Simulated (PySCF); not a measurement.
Match the calculated data to a structure.

All candidates are C2H8O4Si2.

| technique | computed result |
| --- | --- |
| 13C NMR | chemical shifts (computed TMS as zero) by class: 64.6 (2 C) ppm [GIAO PBE0/pcSseg-1] |
| Polarisability | 78.8 au [CAM-B3LYP/def2-SVPD] |
| UV, first state | lowest singlet excitation: 7.54 eV (164 nm, f = 0.001) [TDDFT CAM-B3LYP/def2-SVPD] |
| Dipole | 2.04 D [CAM-B3LYP/def2-SVPD] |
| 1H NMR | chemical shifts (computed TMS as zero) by class: 4.99 (2 H), 4.61 (1 H), 4.33 (2 H), 4.15 (2 H), 2.12 (1 H) ppm [GIAO PBE0/pcSseg-1] |
| NMR, other nuclei | isotropic shieldings of nuclei other than C and H, by class: 228 (1 O), 285 (1 O), 288 (2 O), 383 (1 Si), 389 (1 Si) ppm [GIAO PBE0/pcSseg-1] |
| Rotational structure | rotational constants A, B, C: 3.834, 0.828, 0.726 GHz [GFN2-xTB] |

Gas-phase values; electronic properties from PySCF, density fitting. Levels stand in brackets. Isolated species at its GFN2-xTB geometry (one conformer only). Each NMR value is the plain mean over a class of atoms that symmetry, rotation or inversion makes alike.

Problem. Which candidate is it?
A. `O[Si@@H]1OC[C@@H](O[SiH3])O1`
B. `O=CO[C@H]([SiH3])[SiH](O)O`
C. `O=CO[Si](O)(O)C[SiH3]`
D. `O[SiH2]O[SiH]1OCCO1`
E. `O[Si]1(O[SiH3])OCCO1`

Solution. D. It is `O[SiH2]O[SiH]1OCCO1`. Numbering: `[OH:1][SiH2:2][O:3][SiH:4]1[O:5][CH2:6][CH2:7][O:8]1`. Its formula, C2H8O4Si2, gives 1 degree of unsaturation: 1 ring and 0 π bonds in the structure found. 2 carbons fall into 1 class: ring sp3 carbon bound to oxygen [C6/C7] (64.6 ppm, 2 C). Hydrogen classes from least to most shielded: 2 H on an oxygen-bound silicon, Si2 (4.99 ppm), 1 H on an oxygen-bound silicon, Si4 (4.61 ppm), 2 H on 2 like atoms (sp3 carbon bound to oxygen), C6/C7 (4.33 ppm), 2 H on 2 like atoms (sp3 carbon bound to oxygen), C6/C7 (4.15 ppm), 1 H on a silanol oxygen, O1 (2.12 ppm). The other shieldings belong to: 228 ppm, siloxane oxygen [O3]; 285 ppm, silanol oxygen [O1]; 288 ppm, silyl ether oxygen [O5/O8]; 383 ppm, oxygen-bound silicon [Si2]; 389 ppm, oxygen-bound silicon [Si4]. The optimised geometry has point group C1 and is an asymmetric top.

The others, at the same levels:
- `O[Si@@H]1OC[C@@H](O[SiH3])O1` fails: it has 2 carbon classes against 1; its computed 13C shifts are 95.2 (1 C), 75.6 (1 C) ppm, 1H shifts are 5.73 (1 H), 4.78 (3 H), 4.43 (1 H), 4.41 (1 H), 4.11 (1 H), 2.60 (1 H) ppm and static isotropic polarisability is 81.1 au (against 78.8 au).
- `O[Si]1(O[SiH3])OCCO1` fails: its computed 1H shifts are 5.10 (3 H), 4.23 (2 H), 4.18 (2 H), 2.18 (1 H) ppm, lowest singlet excitation is 7.13 eV (174 nm, f = 0.001) (against 7.54 eV) and rotational constant A is 2.247 GHz (against 3.834 GHz).
- `O=CO[Si](O)(O)C[SiH3]` fails: it has 2 carbon classes against 1; its computed 13C shifts are 167.5 (1 C), -8.0 (1 C) ppm, 1H shifts are 8.09 (1 H), 4.02 (3 H), 2.93 (2 H), 0.04 (2 H) ppm and lowest singlet excitation is 5.88 eV (211 nm, f = 0.001) (against 7.54 eV).
- `O=CO[C@H]([SiH3])[SiH](O)O` fails: it has 2 carbon classes against 1; its computed 13C shifts are 169.8 (1 C), 59.4 (1 C) ppm, 1H shifts are 8.28 (1 H), 5.12 (1 H), 4.20 (3 H), 4.09 (1 H), 2.16 (1 H), 2.04 (1 H) ppm and lowest singlet excitation is 5.99 eV (207 nm, f = 0.001) (against 7.54 eV).

Wall time of the runs with 16 atoms in the input: PBE0/pcSseg-1 NMR shielding (5 runs), 54 to 59 s each; TDDFT CAM-B3LYP/def2-SVPD (5 runs), 2.1 to 2.2 min each. They ran on one thread of Arm Neoverse N1. Each time covers all that its run computed. The hosts were shared, so the times are rough.
